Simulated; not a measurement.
Series: Si29H36 with surface Si-H replaced by Si-CH3. Gas-phase values, no solvent. Each species was relaxed from one start; no search for lower structures was made at this level.

These are the program with PBE0-D3(BJ)/def2-SVP // PBE-D3(BJ)/def2-SVP values and carry that method's errors.

```
species                                                                                    dipole moment (D)  HOMO–LUMO gap (eV)  LUMO (eV)
-----------------------------------------------------------------------------------------  -----------------  ------------------  ---------
0 of 12 monohydride sites (Si29H36 nanodot)                                                             0.00                5.35      -1.82
1 of 12 monohydride sites (Si29H35(CH3)1 nanodot, groups spread as far apart as possible)               1.00                5.32      -1.78
2 of 12 monohydride sites (Si29H34(CH3)2 nanodot, groups spread as far apart as possible)                  –                5.32      -1.75
4 of 12 monohydride sites (Si29H32(CH3)4 nanodot, groups spread as far apart as possible)               0.00                5.30      -1.68
6 of 12 monohydride sites (Si29H30(CH3)6 nanodot, groups spread as far apart as possible)               1.20                5.27      -1.61
```
